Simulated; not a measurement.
Molecule: C$_{3}$H$_{8}$S, net charge 0, singlet state. SMILES: C(S)CC
Coordinates optimised at B3LYP-D3(BJ)/def2-TZVP:
```
C
H 1 1.0922
H 1 1.0938 2 106.37
C 1 1.5232 2 109.02 3 117.51
H 4 1.0908 1 111.06 2 -179.23
H 4 1.0920 5 107.05 1 120.69
C 1 1.5275 2 110.32 3 -118.99
H 7 1.0912 1 111.08 2 58.58
H 7 1.0925 8 107.75 1 -122.13
H 7 1.0925 8 107.75 9 -115.92
S 4 1.8277 5 109.07 6 112.19
H 11 1.3437 4 96.79 5 62.42
```
Charge 0, spin multiplicity 1.

Property: vertical triplet-singlet gap, E(triplet) - E(singlet), in eV. Set-up: spin-orbit terms left out; 6-31G* and kin with 6d, 5d where marked; dispersion terms only where a functional's name holds one; each state is the SCF solution reached for its charge and spin; non-relativistic; UHF or UKS for open shells; 6-311+G** with 5d, 6d on Na to Ar. First-principles rows: single points at B3LYP-D3(BJ) geometries. Levels can end on unlike triplets.

```
level               program  vertical triplet-singlet gap, E(triplet) - E(singlet) (eV)
------------------  -------  ----------------------------------------------------------
HF/6-31G*           unnamed                                                        5.30
HF/6-311+G**        unnamed                                                        4.97
PBE/6-31G*          unnamed                                                        5.23
B3LYP/STO-3G        unnamed                                                        7.36
B3LYP/3-21G         unnamed                                                        5.93
B3LYP/6-311+G**     unnamed                                                        5.07
PBE/def2-TZVPD      unnamed                                                        4.78
wB97X-V/def2-TZVPD  unnamed                                                        5.26
```

No value to compare with is used here. The 6 habitual levels span 4.97 (HF/6-311+G**) to 7.36 eV (B3LYP/STO-3G); PBE/def2-TZVPD gives 4.78.

The levels are drawn from those run, B3LYP/6-31G* more often than the rest, none by its result; left out are runs that failed, that the program found above a lower state of the same kind, or whose <S^2> lies over 0.5 above the pure value.
